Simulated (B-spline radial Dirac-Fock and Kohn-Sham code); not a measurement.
What relativity does to the binding energies of Es²⁺

System: the Es²⁺ ion, [Rn] 5f11.

Both columns are ΔSCF binding energies of the configuration average from a radial finite-basis atomic code: non-relativistic Hartree-Fock with a point nucleus, and Dirac-Fock with a finite nucleus and the Coulomb interaction alone, averaged over the two j levels with weights 2j+1.

```csv
shell,Hartree-Fock (eV),Dirac-Fock (eV),shift (eV),shift (%)
1s,117646.0,139368.5,+21722.45,+18.46
2s,20864.8,26950.4,+6085.61,+29.17
2p,20210.5,22326.3,+2115.81,+10.47
3s,5450.5,7038.4,+1587.88,+29.13
3p,5126.2,5741.5,+615.27,+12.00
3d,4526.6,4498.8,-27.79,-0.61
4s,1468.1,1916.1,+447.98,+30.51
4p,1313.3,1482.2,+168.90,+12.86
4d,1025.5,1016.4,-9.02,-0.88
5s,343.9,460.6,+116.67,+33.92
5p,279.4,318.9,+39.48,+14.13
5d,164.5,159.3,-5.25,-3.19
5f,31.01,22.47,-8.54,-27.53
6s,60.13,81.60,+21.46,+35.70
6p,40.28,45.50,+5.21,+12.94
```

Relativity binds 1s, 2s, 2p, 3s, 3p, 4s, 4p, 5s, 5p, 6s, 6p more strongly, among those listed most of all 6s in relative terms, and 3d, 4d, 5d, 5f more weakly, because the contracted s and p shells screen the nucleus better.

Values without a named source are computed, but for edge energies of neutral atoms, which are taken from tables.
